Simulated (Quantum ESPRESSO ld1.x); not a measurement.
Input (ld1.x (Quantum ESPRESSO 7.5)):

```
 &input
    zed=47.0,
    iswitch=1,
    rel=1,
    dft='PZ',
    config='[Ne] 3s2 3p3 4s0 3d0',
    verbosity='high',
    prefix='ld1',
    max_out_wfc=37,
    file_charge='ld1.rho',
 /
```

Command: `OMP_NUM_THREADS=1 ld1.x < ld1.in > ld1.out`

Standard output:

```
     Program LD1 v.7.5 starts

     --------------------------- All-electron run ----------------------------

     scalar relativistic calculation

     atomic number is 47.00
     dft =PZ   lsd =0 sic =0 latt =0  beta=0.20 tr2=1.0E-14
     Exchange-correlation= PZ
                           (   1   1   0   0   0   0   0)
     mesh =2057 r(mesh) =  99.27089 a.u. xmin = -8.00 dx = 0.00800
     1 Ry =  13.60569312 eV, c = 137.03599908

     n l     nl                  e(Ry)          e(Ha)          e(eV)
     1 0     1S 1( 2.00)   -1986.967731670    -993.483865835 -27034.0732024
     2 0     2S 1( 2.00)    -396.466400207    -198.233200103  -5394.2001748
     2 1     2P 1( 6.00)    -369.575404342    -184.787702171  -5028.3295373
     3 0     3S 1( 2.00)    -151.237121647     -75.618560823  -2057.6858659
     3 1     3P 1( 3.00)    -142.708841030     -71.354420515  -1941.6526970
     4 0     4S 1( 0.00)     -78.474611517     -39.237305758  -1067.7014822
     3 2     3D 1( 0.00)    -131.911242592     -65.955621296  -1794.7438862

     final scf error:  2.8E-15 reached in  15 iterations

     Etot =   -9040.493034 Ry,   -4520.246517 Ha, -123002.173903 eV

     Ekin =    9446.485735 Ry,    4723.242868 Ha,  128525.986006 eV
     Encl =  -19694.828853 Ry,   -9847.414426 Ha, -267961.797479 eV
     Eh   =    1383.086354 Ry,     691.543177 Ha,   18817.848497 eV
     Exc  =    -175.236271 Ry,     -87.618135 Ha,   -2384.210926 eV

     normalization and overlap integrals

     s(1S/1S) =  1.000000  <r> =   0.0311  <r2> =    0.0013  r(max) =   0.0201
     s(1S/2S) = -0.011659
     s(1S/3S) = -0.005481
     s(1S/4S) = -0.003315
     s(2S/2S) =  1.000000  <r> =   0.1333  <r2> =    0.0209  r(max) =   0.1133
     s(2S/3S) = -0.003369
     s(2S/4S) = -0.001921
     s(2P/2P) =  1.000000  <r> =   0.1160  <r2> =    0.0164  r(max) =   0.0905
     s(2P/3P) = -0.002788
     s(3S/3S) =  1.000000  <r> =   0.3277  <r2> =    0.1221  r(max) =   0.3103
     s(3S/4S) = -0.001456
     s(3P/3P) =  1.000000  <r> =   0.3178  <r2> =    0.1164  r(max) =   0.2982
     s(4S/4S) =  1.000000  <r> =   0.6177  <r2> =    0.4291  r(max) =   0.6224
     s(3D/3D) =  1.000000  <r> =   0.2815  <r2> =    0.0914  r(max) =   0.2383

     ------------------------ End of All-electron run ------------------------
```

Run on one thread of a shared host, so times are rough (Intel(R) Xeon(R) Processor @ 2.60GHz): 0.29 s of CPU time, 1.4 s wall, 15 iterations on 2057 mesh points.
